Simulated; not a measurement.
Reactions of C3H5FSi (`FC1([SiH3])C=C1`).

Program: an electronic-structure code. Geometries: PBE0-D4/def2-TZVP. ΔE: electronic, gas phase. CCSD(T)/CBS adds triple-zeta CCSD(T) − MP2 to the extrapolated MP2 energy (def2 sets, frozen cores). This one scheme is used for every species. DFT in def2-TZVPP. def2 core potentials past Kr. For Ge, Te outer-core shells are correlated without core-valence functions, which leaves a few kJ/mol of doubt a bond. Scalar relativity is left out up to krypton. One conformer a species, not always the lowest.

| reaction | CCSD(T)/CBS(def2) (kJ/mol) |
| --- | --- |
| `FC1([SiH3])C=C1` + `OC[TeH]` → `[SiH3]OC[TeH]` + `FC1C=C1` | -96 |
| `FC1([SiH3])C=C1` + `BC` → `BC[SiH3]` + `FC1C=C1` | ? |
| `FC1([SiH3])C=C1` + `[OH][GeH]` → `[SiH3][O][GeH]` + `FC1C=C1` | -102 |
| `FC1([SiH3])C=C1` + `O=C(O)O` → `O=C(O)O[SiH3]` + `FC1C=C1` | ? |
| `FC1([SiH3])C=C1` + `N[CH2][GeH3]` → `N[CH2][GeH2][SiH3]` + `FC1C=C1` | -30 |
| `FC1([SiH3])C=C1` + `O[BH][AlH2]` → `[AlH2][BH]O[SiH3]` + `FC1C=C1` | -91 |
| `FC1([SiH3])C=C1` + NH₃ → `NC1(F)C=C1` + SiH₄ | 33 |

Problem. Fill in the missing values. (Estimate.)

Solution. Computed: `FC1([SiH3])C=C1` + `BC` → `BC[SiH3]` + `FC1C=C1`: -24.5 kJ/mol; `FC1([SiH3])C=C1` + `O=C(O)O` → `O=C(O)O[SiH3]` + `FC1C=C1`: -92.3 kJ/mol.

Largest T1 diagnostic: 0.016, for `[OH][GeH]`.

Wall times of runs on species here (4 to 13 atoms): PBE0-D4/def2-TZVPP single point (17 runs), 0.45 to 4 s each on 2 to 4 threads; PBE0-D4/def2-TZVP vibrational analysis (14 runs), 7.5 s to 2.8 min each on 2 threads. They ran on various AMD EPYC, Arm Neoverse and Intel Xeon processors (where recorded). Some hosts were shared, and the program was a development build.
